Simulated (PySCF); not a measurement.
All values below come from PBE-D3(BJ)/def2-TZVP // PBE-D3(BJ)/def2-SVP run with PySCF. All species are isolated molecules in the gas phase. 

Reference species: [Ti(CH3)4] (neutral, multiplicity 1).

```
Quantity                                   Result
----------------------------------------  -------
coordination number                             4
HOMO–LUMO gap                             3.49 eV
charge on the central atom (meta-Löwdin)   1.21 e
```

Changed species: [Ti(CH3)3(Br)] (1 of 4 CH3 replaced by Br; the reference has 0 of 4 CH3 replaced by Br).

Task: Predict the effect on the coordination number, HOMO–LUMO gap and charge on the central atom (meta-Löwdin).

Result: the coordination number is nearly the same; the HOMO–LUMO gap drops by 0.19 eV, to 3.30 eV; the charge on the central atom (meta-Löwdin) falls by 0.04 e, to 1.17 e.
